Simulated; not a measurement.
Zr(C5H4Me)H3 (C6H10Zr). Charge 0, multiplicity 1. Geometry PBE-D4/def2-SVP; atoms count from 1.

```csv
atom,x (Å),y (Å),z (Å)
Zr1,1.480,-0.358,-0.694
C2,-0.535,0.485,0.503
C3,-0.429,1.719,1.350
C4,-0.863,0.440,-0.890
C5,-0.844,-0.925,-1.307
C6,-0.514,-1.730,-0.180
C7,-0.319,-0.861,0.937
H8,0.291,1.579,2.179
H9,-1.416,1.962,1.800
H10,-0.113,2.597,0.753
H11,-1.091,1.307,-1.520
H12,-1.020,-1.292,-2.327
H13,-0.401,-2.821,-0.181
H14,-0.051,-1.164,1.955
H15,2.337,-0.272,0.972
H16,1.585,1.234,-1.677
H17,1.902,-1.902,-1.672
```

In the def2 sets Zr takes a core potential; there is no spin–orbit coupling.

Question: Estimate the Mulliken populations from the PBE0/def2-TZVP orbitals of the program.

Answer: 
| atom | charge (e) | d electrons |
| --- | --- | --- |
| Zr1 | 0.45 | 2.22 |
| C2 | 0.04 | – |
| C3 | -0.44 | – |
| C4 | -0.18 | – |
| C5 | -0.14 | – |
| C6 | -0.16 | – |
| C7 | -0.16 | – |
| H8 | 0.15 | – |
| H9 | 0.15 | – |
| H10 | 0.15 | – |
| H11 | 0.16 | – |
| H12 | 0.15 | – |
| H13 | 0.16 | – |
| H14 | 0.16 | – |
| H15 | -0.17 | – |
| H16 | -0.17 | – |
| H17 | -0.16 | – |
Mulliken values depend strongly on the basis.

Question: And the Mayer bond orders between heavy atoms (over 0.3)?

Answer: Zr1–C2 0.34 (2.49 Å); Zr1–C4 0.32 (2.48 Å); Zr1–C5 0.33 (2.47 Å); Zr1–C6 0.33 (2.47 Å); Zr1–C7 0.31 (2.48 Å); C2–C3 0.95 (1.50 Å); C2–C4 1.22 (1.43 Å); C2–C7 1.23 (1.43 Å); C4–C5 1.24 (1.43 Å); C5–C6 1.28 (1.42 Å); C6–C7 1.24 (1.43 Å).
